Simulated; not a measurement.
Values are calculated unless marked as measured or tabulated.
Ge4+, configuration [Ne] 3s2 3p5 3d10 4p1 (not the ground configuration). Level of theory: scalar-relativistic Kohn-Sham, BP86, spin-polarised, spherical densities, finite nucleus; open shells are filled with parallel spins first; Fermi nuclear charge, rms radius 4.0742 fm (a radial shooting solver on a logarithmic mesh with Libxc functionals).

Normalised radial functions P(r) = r R(r), r in bohr:

```
   r/bohr * 3s up, o 4p up (the largest magnitude, 1.42, reaches the edge; | marks zero, & curves that meet)
 0.003472                             o  *
 0.003946                             o  *
 0.004521                             o  *
 0.005138                             o   *
 0.005839                             o   *
  0.00669                             o    *
 0.007604                             o    *
 0.008711                             o     *
 0.009901                             o     *
  0.01134                             o      *
  0.01289                             o      *
  0.01477                             o       *
  0.01679                             |o      *
  0.01908                             |o      *
  0.02186                             |o      *
  0.02484                             |o      *
  0.02846                             |o      *
  0.03235                             | o     *
  0.03706                             | o    *
  0.04212                             | o   *
  0.04826                             |  o*
  0.05485                             | *o
  0.06234                            *|   o
  0.07142                          *  |   o
  0.08118                       *     |   o
    0.093                    *        |    o
   0.1057                 *           |    o
   0.1211               *             |    o
   0.1376              *              |   o
   0.1577               *             |   o
   0.1792                *            |  o
   0.2037                    *        |o
   0.2334                         *  o|
   0.2652                           o | *
   0.3039                         o   |        *
   0.3454                       o     |              *
   0.3957                      o      |                    *
   0.4497                     o       |                        *
   0.5152                      o      |                          *
   0.5856                       o     |                          *
   0.6656                         o   |                        *
   0.7625                            o|                    *
   0.8667                             |  o             *
   0.9929                             |     o     *
    1.128                             |       * o
    1.293                             |    *       o
    1.469                             |  *           o
    1.684                             |*              o
    1.913                             |*             o
    2.175                             *             o
    2.491                             *          o
    2.832                             *       o
    3.244                             *     o
    3.687                             *  o
    4.224                             * o
    4.801                             *o
    5.501                             &
    6.252                             &
```

3s up: eigenvalue -231.55 eV, 2 radial nodes at r = 0.0607, 0.256 bohr, <r> = 0.618 bohr, 90 % of the charge inside 0.922 bohr. 4p up: eigenvalue -45.523 eV, 2 radial nodes at r = 0.223, 0.788 bohr, <r> = 1.91 bohr, 90 % of the charge inside 2.79 bohr.

The calculation behind this took 0.24 s on one thread (processor not recorded).
